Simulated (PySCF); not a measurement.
Al(OH)3(NH3) (AlH6NO3), SMILES N.[OH][Al]([OH])[OH] (of its parts, which are bonded in the computed structure), neutral, multiplicity 1.

The structure is a stationary point at B3LYP-D3(BJ)/def2-SVP. The structure was generated by enumeration; whether it is a known compound was not checked. Other conformers were not sampled.

Two levels are set side by side: PBE/def2-TZVP (PySCF) and r2SCAN/def2-TZVP (PySCF). Same geometry, gas phase. Differences are taken from unrounded values.

```json
[
 {"quantity": "orbital gap (eV)", "r2SCAN": "6.37", "PBE": "5.29", "PBE minus r2SCAN": "-1.09"},
 {"quantity": "highest occupied level (eV)", "r2SCAN": "-6.38", "PBE": "-6.01", "PBE minus r2SCAN": "0.37"},
 {"quantity": "lowest empty level (eV)", "r2SCAN": "-0.01", "PBE": "-0.72", "PBE minus r2SCAN": "-0.72"},
 {"quantity": "dipole moment (D)", "r2SCAN": "2.91", "PBE": "2.89", "PBE minus r2SCAN": "-0.02"},
 {"quantity": "mean polarisability (bohr³)", "r2SCAN": "43.1", "PBE": "45.5", "PBE minus r2SCAN": "2.4"}
]
```

Rough cost on one machine, each run with all the roots and properties that it gave: r2SCAN against PBE about 3 times.
